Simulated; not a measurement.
Consider the formal exchange of groups at a C–C bond: `C[C@H]1C[C@@H]1C` + `BN(C)[SiH2]Cl` → `BN(CC)[SiH2]Cl` + `CC1CC1`.

Calculated with an electronic-structure code (gas phase, PBE0-D4/def2-TZVP geometries, no zero-point term in ΔE). CBS: MP2 limit from def2 TZ/QZ plus the TZ coupled-cluster correction, frozen cores. DFT in def2-TZVPP. One conformer a species, not always the lowest.

| level | ΔE (eV) |
| --- | --- |
| ωB97M-V | 0.00 |
| HF/def2-QZVPP | 0.00 |

(1) What does CCSD(T)/CBS give? (An estimate is asked.)

Largest T1 diagnostic among the species: 0.011.

## Answers

(1) Computed: 0.00 eV. The listed levels differ from it by 0.00, 0.00 eV.

CCSD(T)/CBS has its own doubt, a few kJ/mol and more with outer-core shells, so smaller differences from it don't rank the levels.

Wall-clock times of runs on species here: CCSD(T)/def2-TZVPP single point (4 runs), 7.5 s to 20 min each. They ran on 2 to 4 threads of various AMD EPYC, Arm Neoverse and Intel Xeon processors, plus one NVIDIA H100 GPU for one of the runs. Shared hosts and GPUs; development build.
